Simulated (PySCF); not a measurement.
Gas-phase reaction: 4 HBr + F2 + 2 C2HF5 ⇌ 4 CF3Br + 3 H2

Energies from PySCF (xtb for GFN2), thermal terms from the rigid-rotor harmonic-oscillator model, ideal gas at 1 bar. † marks an energy on the PBE0/def2-TZVP geometry and frequencies; other levels use their own. MP2 and CCSD(T) freeze the core. All species are closed-shell singlets. Br: all electrons, no relativistic terms. MP2 isn't extrapolated to the basis-set limit; its ΔH°(298 K) is -219.3 kJ in def2-SVP and -261.9 kJ in def2-TZVPP. CCSD(T) isn't extrapolated to the basis-set limit. The harmonic model lacks anharmonicity and excited electronic states, which grow with temperature; levels with a mode under 35 cm⁻¹ are left out. Internal rotation in C2HF5 is treated as a harmonic vibration of one conformer, which makes the entropy rough.

```tsv
level	ΔE electronic, kJ	ΔH°(298 K), kJ	ΔS°(298 K), J/K	ΔG°(1600 K), kJ
CCSD(T)/def2-SVP†	-141	-175	-81	-80
GFN2-xTB	-91	-124	-81	-27
MP2/def2-SVP†	-185	-219	-81	-124
PBE/def2-SVP	-231	-263	-81	-167
PBE/def2-TZVP†	-230	-265	-81	-170
PBE0/def2-SVP†	-200	-234	-81	-139
r2SCAN/def2-TZVP†	-246	-280	-81	-185
```
ΔH° is lowest at r2SCAN/def2-TZVP† and highest at GFN2-xTB. No reference value is set beside these.
